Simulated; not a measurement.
Start from `BO[SiH](C)C` and change one atom or group to get `C[SiH](C)OP`.

PBE0-D4/def2-TZVP geometries, multiplicity 1. Each molecule was computed in one conformer, which needn't be the lowest.

```json
{"property": "HOMO energy (PBE0/def2-TZVPP) / eV", "`BO[SiH](C)C`": "-8.08"}
{"property": "HOMO–LUMO gap (PBE/def2-TZVPP) / eV", "`BO[SiH](C)C`": "5.18"}
{"property": "HOMO–LUMO gap (PBE0/def2-TZVPP) / eV", "`BO[SiH](C)C`": "7.64"}
{"property": "size of the dipole moment (PBE/def2-TZVPP) / D", "`BO[SiH](C)C`": "1.84"}
{"property": "HOMO energy (ωB97M-V/def2-TZVPP) / eV", "`BO[SiH](C)C`": "-10.43"}
{"property": "LUMO energy (PBE/def2-TZVPP) / eV", "`BO[SiH](C)C`": "-1.44"}
```

Q: Give the same properties after the change, and the shifts. (Estimate.)

A: the program gave:
```tsv
property	`C[SiH](C)OP`	shift
HOMO energy (PBE0/def2-TZVPP) / eV	-7.00	1.08
HOMO–LUMO gap (PBE/def2-TZVPP) / eV	4.76	-0.42
HOMO–LUMO gap (PBE0/def2-TZVPP) / eV	6.94	-0.70
size of the dipole moment (PBE/def2-TZVPP) / D	1.01	-0.83
HOMO energy (ωB97M-V/def2-TZVPP) / eV	-9.25	1.18
LUMO energy (PBE/def2-TZVPP) / eV	-1.01	0.43
```

With PBE0 the HOMO rises by 1.08 eV and the LUMO rises by 0.38 eV, so the gap narrows by about 0.70 eV. PBE moves the HOMO by 0.86 eV and ωB97M-V by 1.18 eV. Dipoles are sizes alone; their direction can turn.

Positive LUMOs are unbound, so they and the gaps depend on the basis.

Wall times of runs on species here (14 atoms): PBE0-D4/def2-TZVPP single point (2 runs), 3.7 to 15 s each; wB97M-V/def2-TZVPP single point (2 runs), 15 to 31 s each; PBE0-D4/def2-TZVP relaxation (2 runs), 30 to 64 s each. They ran on 4 threads of AMD EPYC 9R14 or Arm Neoverse V1. The hosts were shared, and the program was a development build.
